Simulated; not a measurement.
Am IV, 92 electrons, occupied as [Rn] 5f5 6f1 (not the ground configuration). Method: Dirac Kohn-Sham, PBE, spin-unpolarised, spherical densities, finite nucleus; open shells fill j = l - 1/2 first; Fermi nuclear charge, rms radius 5.9048 fm; computed with a radial shooting solver on a logarithmic mesh with Libxc functionals.

Unscreened Slater integrals over Kohn-Sham orbitals (eV). Large and small components are both included. Empty in this configuration: 5f7/2.

integral           value
F0(6f5/2,6f5/2)   5.4378
F2(6f5/2,6f5/2)   2.9771
F4(6f5/2,6f5/2)   2.0046
F0(6f5/2,5f5/2)   6.9906
F2(6f5/2,5f5/2)   1.1130
F4(6f5/2,5f5/2)  0.44083
G0(6f5/2,5f5/2)  0.29621
G2(6f5/2,5f5/2)  0.33235
G4(6f5/2,5f5/2)  0.25865
F0(6f5/2,6p3/2)   6.7995
F2(6f5/2,6p3/2)   1.6416
G2(6f5/2,6p3/2)  0.37326
G4(6f5/2,6p3/2)  0.28879
F0(6f5/2,6p1/2)   6.8658
G2(6f5/2,6p1/2)  0.19715
F0(6f5/2,5f7/2)   6.9803
F2(6f5/2,5f7/2)   1.1388
F4(6f5/2,5f7/2)  0.45254
G2(6f5/2,5f7/2)  0.33396
G4(6f5/2,5f7/2)  0.26121
G6(6f5/2,5f7/2)  0.20475
F0(5f5/2,5f5/2)   20.908
F2(5f5/2,5f5/2)   10.458
F4(5f5/2,5f5/2)   6.8388
F0(5f5/2,6p3/2)   16.371
F2(5f5/2,6p3/2)   7.1830
G2(5f5/2,6p3/2)   4.4837
G4(5f5/2,6p3/2)   3.3718
F0(5f5/2,6p1/2)   17.955
G2(5f5/2,6p1/2)   6.1383
F0(5f5/2,5f7/2)   20.678
F2(5f5/2,5f7/2)   10.335
F4(5f5/2,5f7/2)   6.7550
G2(5f5/2,5f7/2)   10.322
G4(5f5/2,5f7/2)   6.7480
G6(5f5/2,5f7/2)   4.9550
F0(6p3/2,6p3/2)   14.418
F2(6p3/2,6p3/2)   7.9374
F0(6p3/2,6p1/2)   15.280
G2(6p3/2,6p1/2)   7.8719
F0(6p3/2,5f7/2)   16.274
F2(6p3/2,5f7/2)   7.2407
G2(6p3/2,5f7/2)   4.6505
G4(6p3/2,5f7/2)   3.4767
F0(6p1/2,6p1/2)   16.409
F0(6p1/2,5f7/2)   17.825
G4(6p1/2,5f7/2)   4.5743
F0(5f7/2,5f7/2)   20.455
F2(5f7/2,5f7/2)   10.223
F4(5f7/2,5f7/2)   6.6796
F6(5f7/2,5f7/2)   4.9036

Time and hardware: the calculation behind this took 0.24 s on one thread (processor not recorded).
